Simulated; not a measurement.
Reactions of `BO`.

Calculated with an electronic-structure code (gas phase, PBE0-D4/def2-TZVP geometries, no zero-point term in ΔE). CCSD(T)/CBS is the MP2 limit (def2-TZVPP, def2-QZVPP) plus CCSD(T) − MP2 in def2-TZVPP, frozen cores. Small cases extrapolate CCSD(T) itself. DFT in def2-TZVPP. No spin–orbit coupling; open shells (•) take unrestricted orbitals. def2 core potentials past Kr. For I, Se outer-core shells are correlated without core-valence functions, so the limit isn't a true one: a few kJ/mol of doubt a bond, and 10 to 20 or more in all where bonds break to atoms. Scalar relativity is left out up to krypton. Each species was taken in one conformer, which may not be the lowest.

```
                                         reaction  B2PLYP (kJ/mol)  PBE0-D4 (kJ/mol)  ωB97M-V (kJ/mol)  HF/CBS(def2) (kJ/mol)  CCSD(T)/CBS(def2) (kJ/mol)
                  `BO` + `C=C=N` → `BN=C=C` + H₂O               17                11                23                     29                          16
      `BO` + `C=CS[SiH2]C` → `C=CSBO` + `C[SiH3]`              -14               -14               -11                     -8                         -10
                `BO` + `NCOCO` → `OBOCO` + CH₃NH₂             -195              -192              -192                   -197                        -194
`BO` + `[SiH3]C[SiH2]I` → `B[SiH2]C[SiH3]` + `OI`              410               408               412                    425                         410
                         `BO` + H• → `B[O]`• + H₂               -6                -5                -5                    -11                           3
        `BO` + `N[SiH](F)F` → `BN[SiH](F)F` + H₂O               14                 9                11                     18                           6
                        `BO` + H• → `[BH]O`• + H₂                0                 3                 8                     14                           1
   `BO` + `Cl[SiH2][SeH]` → `B[Se][SiH2]Cl` + H₂O               59                49                58                     72                          46
```

Largest T1 diagnostic: 0.040, for `B[O]`•, so its coupled-cluster energy is less sure.

Extrapolated directly: `BO` + H• → `B[O]`• + H₂; `BO` + H• → `[BH]O`• + H₂.

Wall-clock times of runs on species here (2 to 13 atoms): PBE0-D4/def2-TZVPP single point (20 runs), 0.05 to 4.1 s each on 2 to 4 threads; wB97M-V/def2-TZVPP single point (20 runs), 0.15 to 15 s each on 2 to 4 threads; PBE0-D4/def2-TZVP vibrational analysis (14 runs), 0.15 s to 3.3 min each on 2 to 4 threads; CCSD(T)/def2-QZVPP single point (8 runs), 0.15 to 72 s each on 2 to 4 threads, plus one NVIDIA H100 GPU for one of the runs. They ran on various AMD EPYC, Arm Neoverse and Intel Xeon processors (where recorded). Some hosts and some GPUs were shared, so the times are rough. The program was a development build.
